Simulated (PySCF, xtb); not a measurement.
B(F)(Me)2(NH3) (C₂H₉BFN), SMILES CB(C)F.N (of its parts, which are bonded in the computed structure), neutral, multiplicity 1.

GFN2-xTB in xtb at its own geometry gives an orbital gap of 8.92 eV and a dipole moment of 6.01 D.

Coordinates come from a B3LYP-D3(BJ)/def2-SVP optimisation.

What does PBE/def2-TZVP (PySCF) give? (Estimate from the structure and the level; the computed values follow.)

gap 5.16 eV (levels -5.97 and -0.81 eV), dipole 5.00 D.
